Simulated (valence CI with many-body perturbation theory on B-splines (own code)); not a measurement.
# Og CV: calculated level list

Level of theory: valence CI with perturbative core correlation (CI+MBPT): four valence electrons over a frozen Dirac-Fock core [Ne], radial functions for each j: 11 s, 11 p, 10 d, 8 f, 5 g, 2 h, with the one-electron correlation potential Σ1 (screened to all orders), the two-electron term Σ2, the three-electron term Σ3, Breit, model QED; selected single and double excitations, second order for the rest, scaled by the run's own slope (own B-spline code, finite nucleus).

The last digits are not significant, and no measured levels were compared; by estimate large intervals hold to a few tenths of a per cent, small ones and those within an open d or f shell to about a per cent. Among the levels kept, up to 900 cm⁻¹ of a level comes from second order outside the variational space, and about a tenth of that is noise between levels of different J, which matters for small intervals. The start configuration was taken from a lighter ion of the sequence.

Levels 136 to 180 of 181, with energies above the lowest level, (3s^2 3p1/2^2) J=0. "Leading %" is the weight of the configuration and term that name the level; weights of strongly mixed levels are sums over their largest components and can fall short. In the jj column 3d3/2^4 stands for four electrons in 3d with j = 3/2. Lifetimes count E1, E2, E3, M1 and M2 decay at the calculated energies, and are blank where another channel may lead or the interval is too uncertain; long ones can be off by a factor of two.

| No. | Configuration | Term | J | E (eV) | Leading % | Lifetime | Leading jj |
| --- | --- | --- | --- | --- | --- | --- | --- |
| 136 | 3s2.3p.4d | 3F° | 3 | 12792 | 44 | 1.18 fs | 3s^2 3p1/2 4d5/2 (100 %) |
| 137 | 3s2.3p.4d | 3P° | 2 | 12795 | 47 | 1.20 fs | 3s^2 3p1/2 4d5/2 (98 %) |
| 138 | 3s.3p2.4d | 3D | 2 | 12822 | 29 | 3.44 fs | 3s 3p1/2^2 4d3/2 (97 %) |
| 139 | 3s.3p2.4d | 3D | 1 | 12824 | 49 | 4.39 fs | 3s 3p1/2^2 4d3/2 (100 %) |
| 140 | 3s2.3p.4f | 3G | 3 | 12887 | 73 | 516 as | 3s^2 3p1/2 4f5/2 (100 %) |
| 141 | 3s2.3p.4f | 3F | 2 | 12902 | 44 | 525 as | 3s^2 3p1/2 4f5/2 (97 %) |
| 142 | 3p4 | 1D | 2 | 12960 | 36 | 2.81 fs | 3p1/2 3p3/2^3 (54 %) |
| 143 | 3p4 | 3P | 1 | 12972 | 73 | 2.04 fs | 3p1/2 3p3/2^3 (73 %) |
| 144 | 3s.3p2.3d | 5P | 1 | 13003 | 34 | 1.97 fs | 3s 3p3/2^2 3d3/2 (86 %) |
| 145 | 3s.3p2.3d | 3F | 3 | 13006 | 25 | 3.12 fs | 3s 3p3/2^2 3d3/2 (100 %) |
| 146 | 3s.3p2.3d | 5D | 2 | 13010 | 21 | 2.08 fs | 3s 3p3/2^2 3d3/2 (75 %) |
| 147 | 3s.3p2.3d | 3F | 4 | 13013 | 43 | 3.13 fs | 3s 3p3/2^2 3d3/2 (99 %) |
| 148 | 3s2.3p.4f | 3D | 3 | 13017 | 54 | 561 as | 3s^2 3p1/2 4f7/2 (99 %) |
| 149 | 3s2.3p.4f | 3G | 4 | 13021 | 42 | 557 as | 3s^2 3p1/2 4f7/2 (100 %) |
| 150 | 3s.3p2.3d | 3D | 1 | 13064 | 61 | 1.87 fs | 3s 3p3/2^2 3d3/2 (97 %) |
| 151 | 3s.3p2.3d | 3F | 3 | 13086 | 32 | 1.29 fs | 3s 3p3/2^2 3d3/2 (100 %) |
| 152 | 3s.3p2.3d | 3D | 2 | 13088 | 47 | 1.82 fs | 3s 3p3/2^2 3d3/2 (98 %) |
| 153 | 3s.3p2.3d | 3P | 0 | 13093 | 78 | 1.25 fs | 3s 3p3/2^2 3d3/2 (99 %) |
| 154 | 3s.3p2.3d | 3D | 1 | 13107 | 46 | 1.08 fs | 3s 3p3/2^2 3d3/2 (88 %) |
| 155 | 3s.3p2.3d | 3F | 2 | 13113 | 27 | 938 as | 3s 3p3/2^2 3d3/2 (80 %) |
| 156 | 3s.3p2.4d | 3D | 3 | 13118 | 40 | 1.16 fs | 3s 3p1/2^2 4d5/2 (99 %) |
| 157 | 3s.3p2.4d | 3D | 2 | 13121 | 27 | 1.17 fs | 3s 3p1/2^2 4d5/2 (100 %) |
| 158 | 3s.3p2.4f | 3F° | 2 | 13214 | 47 | 521 as | 3s 3p1/2^2 4f5/2 (100 %) |
| 159 | 3s.3p2.4f | 3F° | 3 | 13217 | 30 | 519 as | 3s 3p1/2^2 4f5/2 (100 %) |
| 160 | 3p3.3d | 3F° | 2 | 13320 | 40 | 2.59 fs | 3p1/2 3p3/2^2 3d3/2 (88 %) |
| 161 | 3p3.3d | 5D° | 1 | 13328 | 42 | 2.26 fs | 3p1/2 3p3/2^2 3d3/2 (93 %) |
| 162 | 3p3.3d | 5D° | 0 | 13337 | 51 | 2.34 fs | 3p1/2 3p3/2^2 3d3/2 (93 %) |
| 163 | 3s.3p2.4f | 3F° | 4 | 13342 | 41 | 555 as | 3s 3p1/2^2 4f7/2 (100 %) |
| 164 | 3p3.3d | 3G° | 3 | 13343 | 32 | 2.07 fs | 3p1/2 3p3/2^2 3d3/2 (96 %) |
| 165 | 3p3.3d | 3G° | 4 | 13345 | 46 | 2.29 fs | 3p1/2 3p3/2^2 3d3/2 (91 %) |
| 166 | 3s.3p2.4f | 3F° | 3 | 13352 | 26 | 559 as | 3s 3p1/2^2 4f7/2 (100 %) |
| 167 | 3p3.3d | 3F° | 2 | 13379 | 38 | 1.84 fs | 3p1/2 3p3/2^2 3d3/2 (88 %) |
| 168 | 3p3.3d | 3P° | 1 | 13389 | 19 | 1.93 fs | 3s 3p3/2 3d3/2^2 (51 %) |
| 169 | 3p3.3d | 3F° | 2 | 13389 | 28 | 2.34 fs | 3p1/2 3p3/2^2 3d3/2 (63 %) |
| 170 | 3p3.3d | 3D° | 3 | 13393 | 17 | 2.02 fs | 3p1/2 3p3/2^2 3d3/2 (70 %) |
| 171 | 3s.3p.3d2 | 5D° | 0 | 13426 | 66 | 1.67 fs | 3s 3p3/2 3d3/2^2 (93 %) |
| 172 | 3p3.3d | 3D° | 1 | 13431 | 22 | 1.76 fs | 3p1/2 3p3/2^2 3d3/2 (66 %) |
| 173 | 3s.3p.3d2 | 3F° | 3 | 13435 | 19 | 1.61 fs | 3s 3p3/2 3d3/2^2 (86 %) |
| 174 | 3s.3p.3d2 | 3G° | 4 | 13444 | 28 | 1.79 fs | 3s 3p3/2 3d3/2^2 (91 %) |
| 175 | 3s.3p.3d2 | 5F° | 2 | 13444 | 20 | 1.49 fs | 3s 3p3/2 3d3/2^2 (68 %) |
| 176 | 3s.3p.3d2 | 5D° | 1 | 13451 | 22 | 1.24 fs | 3p1/2 3p3/2^2 3d3/2 (59 %) |
| 177 | 3s.3p.3d2 | 3P° | 2 | 13490 | 31 | 1.43 fs | 3s 3p3/2 3d3/2^2 (82 %) |
| 178 | 3s.3p.3d2 | 3D° | 1 | 13511 | 38 | 1.03 fs | 3s 3p3/2 3d3/2^2 (85 %) |
| 179 | 3s.3p.3d2 | 3F° | 2 | 13511 | 39 | 1.01 fs | 3s 3p3/2 3d3/2^2 (89 %) |
| 180 | 3s.3p.3d2 | 3G° | 3 | 13517 | 32 | 945 as | 3s 3p3/2 3d3/2^2 (80 %) |

Where two levels of one J and parity lie close, their mixing, g and order are uncertain.

The run behind this needed 2.1 min of wall time on one thread of Arm Neoverse V1. The host was shared with other jobs.
